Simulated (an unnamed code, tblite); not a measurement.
Forces on cis-[MnF2(acac)2]- (C10H14F2MnO4⁻) at its PBE-D4/def2-SVP geometry. The state is a quintet with charge -1.

The xTB rows come from tblite. Single mean-field runs in def2-TZVP are fitted with def2-universal-jkfit.

GFN2-xTB (tblite), largest force 0.91 eV/Å:

```xyz
31
positions Å, forces eV/Å
Mn   -0.511    0.152    1.521    0.078   -0.068    0.018
F     0.199    1.622    2.259   -0.032    0.059    0.096
F    -1.419   -0.332    2.978   -0.112    0.028    0.173
O     0.438    0.626   -0.201    0.615   -0.120    0.118
C     1.682    0.899   -0.306    0.175   -0.167    0.406
C     2.030    1.806   -1.476    0.074    0.482   -0.439
C     2.707    0.451    0.550   -0.116   -0.232   -0.122
C     2.487   -0.434    1.649    0.036    0.347   -0.417
C     3.680   -0.795    2.532    0.338   -0.023    0.482
O     1.379   -0.942    1.964    0.564   -0.011   -0.285
H     3.120    1.931   -1.625   -0.633   -0.113    0.135
H     1.572    1.403   -2.402    0.294    0.173    0.516
H     1.569    2.801   -1.301    0.314   -0.545   -0.074
H     3.732    0.796    0.352   -0.591   -0.199    0.133
H     4.658   -0.514    2.093   -0.644   -0.163    0.181
H     3.662   -1.883    2.746    0.028    0.611   -0.177
H     3.566   -0.275    3.507    0.076   -0.265   -0.575
O    -2.201    1.168    0.483   -0.609   -0.199   -0.643
C    -2.666    0.768   -0.616    0.259   -0.506    0.015
C    -3.452    1.793   -1.432   -0.127    0.455   -0.296
C    -2.511   -0.543   -1.157   -0.147    0.092    0.216
C    -1.785   -1.577   -0.530    0.086    0.372    0.310
C    -1.747   -2.952   -1.183    0.115   -0.546   -0.258
O    -1.129   -1.495    0.560   -0.550    0.284   -0.634
H    -2.740    2.547   -1.830   -0.404   -0.459    0.201
H    -4.013    1.351   -2.279    0.360    0.187    0.553
H    -4.151    2.335   -0.763    0.378   -0.361   -0.380
H    -3.009   -0.774   -2.110    0.292    0.155    0.527
H    -2.358   -3.014   -2.104    0.344    0.087    0.543
H    -2.097   -3.713   -0.455    0.144    0.472   -0.410
H    -0.693   -3.206   -1.423   -0.604    0.172    0.088
```

BLYP-D4/def2-TZVP (unnamed code), largest force 0.88 eV/Å:

```
Mn 0.135 -0.302 -0.814
F 0.191 0.603 0.337
F -0.409 -0.213 0.626
O -0.096 -0.003 -0.049
C 0.426 -0.047 0.128
C -0.005 0.260 -0.336
C 0.069 0.044 -0.090
C 0.225 0.151 -0.193
C 0.255 -0.138 0.309
O -0.013 -0.100 0.059
H -0.325 -0.051 0.063
H 0.165 0.105 0.261
H 0.165 -0.277 -0.048
H -0.381 -0.123 0.082
H -0.298 -0.081 0.111
H 0.035 0.320 -0.085
H 0.043 -0.133 -0.296
O -0.052 0.077 0.056
C -0.076 -0.215 -0.197
C -0.177 0.342 -0.154
C -0.039 -0.086 -0.079
C -0.248 0.174 -0.298
C 0.075 -0.397 -0.090
O 0.057 -0.049 0.120
H -0.212 -0.231 0.094
H 0.174 0.115 0.256
H 0.185 -0.178 -0.214
H 0.194 0.092 0.346
H 0.179 0.039 0.283
H 0.075 0.224 -0.226
H -0.315 0.078 0.038
```

PBE0-D4/def2-TZVP (unnamed code), largest force 1.25 eV/Å:

```
Mn 0.111 -0.147 -0.518
F -0.066 0.065 0.083
F -0.056 -0.025 0.069
O 0.939 0.199 0.085
C -0.269 -0.214 0.296
C -0.045 0.100 -0.159
C -0.151 0.017 -0.125
C -0.584 -0.159 0.064
C 0.072 -0.103 0.134
O 1.100 0.530 -0.275
H -0.528 -0.092 0.116
H 0.234 0.153 0.466
H 0.235 -0.494 -0.039
H -0.566 -0.183 0.116
H -0.506 -0.123 0.171
H 0.002 0.529 -0.143
H 0.018 -0.218 -0.512
O -0.422 -0.411 -1.073
C 0.265 0.087 0.547
C -0.066 0.155 -0.011
C 0.078 -0.136 0.107
C 0.106 0.303 0.303
C 0.055 -0.170 0.011
O -0.476 0.081 -0.771
H -0.318 -0.402 0.194
H 0.297 0.172 0.430
H 0.338 -0.300 -0.312
H 0.283 0.130 0.515
H 0.287 0.081 0.459
H 0.141 0.405 -0.337
H -0.509 0.167 0.107
```

Wall time of the runs with 31 atoms in the input: BLYP-D4/def2-TZVP single point in the unnamed code, 5.5 s on one NVIDIA H100 GPU, with 2 threads; PBE0-D4/def2-TZVP single point in the unnamed code, 6 s on one NVIDIA H100 GPU, with 2 threads. They ran on 2 threads of AMD EPYC 7R13, plus one NVIDIA H100 GPU. The times give a sense of scale, and aren't a controlled comparison. The hosts and some GPUs were shared, so the times are rough. The unnamed code was a development build.
